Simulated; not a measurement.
Start from `C[CH](O)[SnH3]` and change one atom or group to get `CC(O)O[SiH3]`.

PBE0-D4/def2-TZVP geometries, multiplicity 1. Each molecule was computed in one conformer, which needn't be the lowest.

Elements past krypton have def2 core potentials.

| property | `C[CH](O)[SnH3]` |
| --- | --- |
| HOMO–LUMO gap (PBE0/def2-TZVPP) / eV | 7.88 |
| size of the dipole moment (PBE/def2-TZVPP) / D | 2.02 |
| HOMO–LUMO gap (ωB97M-V/def2-TZVPP) / eV | 11.40 |
| HOMO energy (PBE/def2-TZVPP) / eV | -6.24 |
| HOMO–LUMO gap (PBE/def2-TZVPP) / eV | 5.84 |
| HOMO energy (ωB97M-V/def2-TZVPP) / eV | -9.71 |

Q: What does the change do to each property? (Estimate.)

A: Computed: 
| property | `CC(O)O[SiH3]` | shift |
| --- | --- | --- |
| HOMO–LUMO gap (PBE0/def2-TZVPP) / eV | 8.32 | 0.44 |
| size of the dipole moment (PBE/def2-TZVPP) / D | 1.21 | -0.81 |
| HOMO–LUMO gap (ωB97M-V/def2-TZVPP) / eV | 12.34 | 0.94 |
| HOMO energy (PBE/def2-TZVPP) / eV | -6.52 | -0.28 |
| HOMO–LUMO gap (PBE/def2-TZVPP) / eV | 5.90 | 0.06 |
| HOMO energy (ωB97M-V/def2-TZVPP) / eV | -10.49 | -0.78 |

With PBE0 the HOMO falls by 0.55 eV and the LUMO falls by 0.11 eV, so the gap widens by about 0.44 eV. PBE moves the HOMO by -0.28 eV and ωB97M-V by -0.78 eV. Dipoles are sizes alone; their direction can turn.

Positive LUMOs are unbound, so they and the gaps depend on the basis.

Wall-clock times of runs on species here (12 to 13 atoms): PBE0-D4/def2-TZVPP single point (2 runs), 2.4 to 3 s each; wB97M-V/def2-TZVPP single point (2 runs), 10 to 12 s each; PBE0-D4/def2-TZVP relaxation (2 runs), 18 to 27 s each. They ran on 4 threads of Arm Neoverse V2. The hosts were shared, and the program was a development build.
